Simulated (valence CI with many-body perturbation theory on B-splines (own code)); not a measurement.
Results of a calculation; reference values are marked as such.
**Ladder of approximations for Ts XLVI**

Level of theory: relativistic CI+MBPT: four valence electrons over a frozen Dirac-Fock core [Xe] 4f14, radial functions for each j: 9 s, 9 p, 10 d, 8 f, 5 g, 3 h, 1 i, with the one-electron correlation potential Σ1, the two-electron term Σ2, the three-electron term Σ3, Breit, model QED; selected CI, second order for the rest (own B-spline code, finite nucleus).

No measured spectrum was set against this ion. As an estimate, large intervals hold to a few tenths of a per cent, small ones and those within an open d or f shell to about a per cent. The list stops below the first excitations out of the core. Only levels of the ground parity were solved; by the run's estimate the other parity begins above the list, which can be wrong where configurations are misplaced. The start configuration was taken from a lighter ion of the sequence.

Each rung adds one term. CI alone is the Dirac-Coulomb CI over the frozen core; QED comes last and gives the full result, which names the levels. Energies are above (5d3/2^4) J=0 on the same rung, in cm⁻¹.

Levels are named by their leading jj configuration (3d3/2^4 stands for four electrons in 3d with j = 3/2), which in mixed levels can hold well under half, so a name can repeat and another be missing. Letters in brackets count levels of one name in rising energy.

| Level | CI alone | + Σ1 | + Σ2 | + Σ3 | + Breit | Full |
| --- | --- | --- | --- | --- | --- | --- |
| (5d3/2^3 5d5/2) J=1 | 397564 | 400301 | 401636 | 401917 | 396559 | 397378 |
| (5d3/2^3 5d5/2) J=4 | 437855 | 440615 | 439804 | 439678 | 433621 | 434442 |
| (5d3/2^3 5d5/2) J=2 | 445882 | 448656 | 448400 | 448238 | 442558 | 443384 |
| (5d3/2^3 5d5/2) J=3 | 454963 | 457736 | 456622 | 456339 | 450603 | 451427 |
| (5d3/2^2 5d5/2^2) J=2 [a] | 819116 | 824571 | 827021 | 827209 | 816489 | 818125 |
| (5d3/2^2 5d5/2^2) J=0 [a] | 820525 | 825992 | 829504 | 829458 | 818881 | 820521 |
| (5d3/2^2 5d5/2^2) J=4 [a] | 834216 | 839707 | 840992 | 841137 | 829863 | 831505 |
| (5d3/2^2 5d5/2^2) J=3 [a] | 837389 | 842880 | 844151 | 844046 | 833037 | 834680 |
| (5d3/2^2 5d5/2^2) J=5 | 852127 | 857625 | 857441 | 857296 | 845684 | 847324 |
| (5d3/2^2 5d5/2^2) J=6 | 864545 | 870057 | 868958 | 868934 | 856841 | 858483 |
| (5d3/2^2 5d5/2^2) J=1 | 862609 | 868108 | 869721 | 869407 | 858561 | 860206 |
| (5d3/2^2 5d5/2^2) J=3 [b] | 870795 | 876281 | 876843 | 876515 | 865372 | 867011 |
| (5d3/2^2 5d5/2^2) J=4 [b] | 877955 | 883461 | 883608 | 882892 | 871400 | 873044 |
| (5d3/2^2 5d5/2^2) J=2 [b] | 879183 | 884682 | 885652 | 885175 | 874060 | 875704 |
| (5d3/2^2 5d5/2^2) J=2 [c] | 912750 | 918238 | 920531 | 919801 | 909004 | 910647 |
| (5d3/2^2 5d5/2^2) J=4 [c] | 930185 | 935694 | 934652 | 933814 | 922675 | 924320 |
| (5d3/2^2 5d5/2^2) J=2 [d] | 966449 | 971979 | 971739 | 970316 | 959515 | 961166 |
| (5d3/2^2 5d5/2^2) J=0 [b] | 1014430 | 1019970 | 1020740 | 1018910 | 1008450 | 1010110 |

Problem. How does the ionisation energy move along the ladder, and which term matters most?

Solution. CI alone 1812.9, + Σ1 1815.7, + Σ2 1817.8, + Σ3 1817.7, + Breit 1816.0, + QED 1816.1 eV. The largest step is Σ1, 2.8 eV.

Timing: the run behind this took 2.2 min on one thread of Arm Neoverse V1. The host was shared with other jobs.
